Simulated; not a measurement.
Reactions of CH6OSi (`C[SiH2]O`).

Gas-phase electronic energies from the program, PBE0-D4/def2-TZVP geometries. CBS: MP2 limit from def2 TZ/QZ plus the TZ coupled-cluster correction, frozen cores. Small cases extrapolate CCSD(T) itself. Double bonds are as drawn, so ΔE can hold a change between cis and trans. Open shells (•) are unrestricted, without spin–orbit coupling. Spin–orbit coupling would lower the free atoms: a little for C, F, O, Si. Bonds to Ga, Ge, Ti are less sure, by a few kJ/mol each and by 10 to 20 or more in all where they break to atoms, as the def2 sets lack core-valence functions. Scalar relativity is left out up to krypton. One conformer a species, not always the lowest.

| reaction | CCSD/CBS(def2) (kJ/mol) | CCSD(T)/CBS(def2) (kJ/mol) |
| --- | --- | --- |
| `C[SiH2]O` + `O/[C]([AlH2])=C\Cl` → `O[SiH2]/C(O)=C\Cl` + `[CH3][AlH2]` | 29 | 28 |
| `C[SiH2]O` + `[Cl][GaH][GeH3]` → `C[SiH2][GeH3]` + `[OH][GaH][Cl]` | 50 | 47 |
| `C[SiH2]O` + `N[SiH](O)O` → `C[SiH2]N[SiH](O)O` + H₂O | 30 | 29 |
| `C[SiH2]O` + F• → `[CH2][SiH2]O`• + H–F | -138 | -141 |
| `C[SiH2]O` → H• + `C[SiH]O`• | 413 | 413 |
| `C[SiH2]O` + `[SH][GeH3]` → `O[SiH2][S][GeH3]` + CH₄ | -75 | -78 |
| `C[SiH2]O` + `C[O][GeH2][OH]` → `C[SiH](O)[GeH2][OH]` + CH₃OH | 35 | 34 |
| `C[SiH2]O` → C• + 6 H• + O• + Si• | 3183 | 3220 |
| `C[SiH2]O` + `N=CF` → `C[SiH2]/N=C/F` + H₂O | 36 | 34 |
| `C[SiH2]O` + `[SH][Ti]([Cl])([Cl])[Cl]` → `C[SiH2][S][Ti]([Cl])([Cl])[Cl]` + H₂O | 10 | 2 |

Largest T1 diagnostic: 0.026, for `[SH][Ti]([Cl])([Cl])[Cl]`, so its coupled-cluster energy is less sure.

Extrapolated directly: `C[SiH2]O` → C• + 6 H• + O• + Si•.

Wall times of runs on species here (2 to 15 atoms): PBE0-D4/def2-TZVP relaxation (23 runs), 0.76 to 74 s each on 2 to 4 threads, plus one NVIDIA H100 GPU for 3 of the runs; PBE0-D4/def2-TZVP vibrational analysis (18 runs), 0.8 s to 3.7 min each on 2 to 4 threads, plus one NVIDIA H100 GPU for one of the runs. They ran on various AMD EPYC, Arm Neoverse and Intel Xeon processors (where recorded). Some hosts and some GPUs were shared, so the times are rough. The program was a development build.
